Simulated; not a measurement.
Reaction (substitution at a C–Ga bond): `[OH][GaH][CH]=S` + H₂S → `S=CS` + `[OH][GaH2]`

Program: an electronic-structure code. Geometries: PBE0-D4/def2-TZVP. ΔE: electronic, gas phase. CCSD(T)/CBS adds triple-zeta CCSD(T) − MP2 to the extrapolated MP2 energy (def2 sets, frozen cores). This one scheme is used for every species. DFT in def2-TZVPP. For Ga outer-core shells are correlated without core-valence functions, which leaves a few kJ/mol of doubt a bond. Scalar relativity is left out up to krypton. Each species was taken in one conformer, which may not be the lowest.

```tsv
level	ΔE (eV)
CAM-B3LYP-D4	-0.03
ωB97X-V	-0.01
B2PLYP	-0.04
PBE	-0.20
```

Question: What does CCSD(T)/CBS give? (Best estimate.)

Answer: the program gave: +0.08 eV. The listed levels differ from it by -0.11, -0.09, -0.12, -0.28 eV.

Largest T1 diagnostic among the species: 0.018.

At CCSD(T), def2-SVP lies −0.04 eV from the extrapolated value and def2-TZVPP +0.01 eV. From r2SCAN to r2SCAN0 (25 % exact exchange), in def2-TZVPP and without D4, ΔE moves by +0.07 eV. Leaving LDA and LC-ωPBE aside and taking each functional with its dispersion term where it has one, the values, not all of them listed here, spread over 0.23 eV, from B97M-V to BHLYP-D4. LDA lies −0.07 eV from PBE without D4.

CCSD(T)/CBS has its own doubt, a few kJ/mol and more with outer-core shells, so smaller differences from it don't rank the levels.

Wall-clock times of runs on species here (3 to 7 atoms): CCSD(T)/def2-SVP single point (4 runs), 0.15 to 5.5 s each; CAM-B3LYP-D4/def2-TZVPP single point (4 runs), 0.25 to 4.2 s each; B97M-V/def2-TZVPP single point (4 runs), 0.55 to 8 s each; PBE0-D4/def2-TZVP vibrational analysis (4 runs), 2.9 to 87 s each. They ran on 2 threads of Arm Neoverse V1 or Intel Xeon Platinum 8488C (where recorded). Some hosts were shared, and the program was a development build.
